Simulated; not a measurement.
Reactions of ClFGeH$_{4}$OSi (`[F][GeH]([Cl])[O][SiH3]`).

Gas-phase electronic energies from the program, PBE0-D4/def2-TZVP geometries. CBS: MP2 limit from def2 TZ/QZ plus the TZ coupled-cluster correction, frozen cores. This one scheme is used for every species. Functionals use def2-TZVPP. def2 core potentials past Kr. For Br, Ge, Sn outer-core shells are correlated without core-valence functions, which leaves a few kJ/mol of doubt a bond. Scalar relativity is left out up to krypton. One conformer a species, not always the lowest.

| reaction | CCSD(T)/CBS(def2) (kJ/mol) |
| --- | --- |
| `[F][GeH]([Cl])[O][SiH3]` + `C=N[Si](O)(F)Cl` → `C=[N][GeH]([F])[Cl]` + `O[Si](F)(Cl)O[SiH3]` | -39 |
| `[F][GeH]([Cl])[O][SiH3]` + `[AlH2][NH][SiH2]Br` → `[F][GeH]([Cl])[Br]` + `[AlH2][NH][SiH2]O[SiH3]` | ? |
| `[F][GeH]([Cl])[O][SiH3]` + CH₃NH₂ → `C[NH][GeH]([F])[Cl]` + `O[SiH3]` | 33 |
| `[F][GeH]([Cl])[O][SiH3]` + H₂ → `[F][GeH2][Cl]` + `O[SiH3]` | 42 |
| `[F][GeH]([Cl])[O][SiH3]` + `[SiH3]N[SiH3]` → `[F][GeH]([Cl])[N]([SiH3])[SiH3]` + `O[SiH3]` | 20 |
| `[F][GeH]([Cl])[O][SiH3]` + `[F][Sn][Br]` → `[F][GeH]([F])[O][SiH3]` + `[Cl][Sn][Br]` | ? |
| `[F][GeH]([Cl])[O][SiH3]` + `CB[SiH3]` → `[CH3][GeH]([F])[Cl]` + `[SiH3]BO[SiH3]` | -78 |

(1) Fill in the missing values. (Best estimate.)

Largest T1 diagnostic: 0.014, for `[SiH3]BO[SiH3]`.

## Answers

(1) The calculation gave: `[F][GeH]([Cl])[O][SiH3]` + `[AlH2][NH][SiH2]Br` → `[F][GeH]([Cl])[Br]` + `[AlH2][NH][SiH2]O[SiH3]`: -35.3 kJ/mol; `[F][GeH]([Cl])[O][SiH3]` + `[F][Sn][Br]` → `[F][GeH]([F])[O][SiH3]` + `[Cl][Sn][Br]`: -23.0 kJ/mol.

Wall times of runs on species here (2 to 13 atoms): PBE0-D4/def2-TZVPP single point (20 runs), 0.05 to 29 s each on 2 to 4 threads, plus one NVIDIA H100 GPU for 2 of the runs; PBE0-D4/def2-TZVP vibrational analysis (18 runs), 0.15 s to 5.3 min each on 2 to 4 threads, plus one NVIDIA H100 GPU for 2 of the runs. They ran on various AMD EPYC, Arm Neoverse and Intel Xeon processors (where recorded). Some hosts and some GPUs were shared, so the times are rough. The program was a development build.
